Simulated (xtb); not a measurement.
CrFO$_{2}$, charge +1, singlet, at a GFN2-xTB geometry (such geometries of metal compounds can be far from the true shape) (the multiplicity is a formal guess).

xtb was given this input:
```
$ xtb mol.xyz --gfn 2 --chrg 1 --etemp 10 --json

# file mol.xyz
4

Cr     0.12142624     0.18905534     0.16459684
O      1.30090157    -0.48116846    -0.58007591
O     -0.53573390    -0.80739456     1.14954741
F     -1.00395235     0.64124176    -0.94512179
```

Task: Estimate the HOMO-LUMO gap that GFN2-xTB (xtb) returns for this input.

Result: 0.63 eV

Task: Estimate the partial charges in atom order that GFN2-xTB returns for this input.

Result: Cr1 1.03, O2 -0.03, O3 -0.03, F4 0.04

Task: What is the computed total energy (a free energy at this electronic temperature) (GFN2-xTB)?

Result: -14.2544 Eh
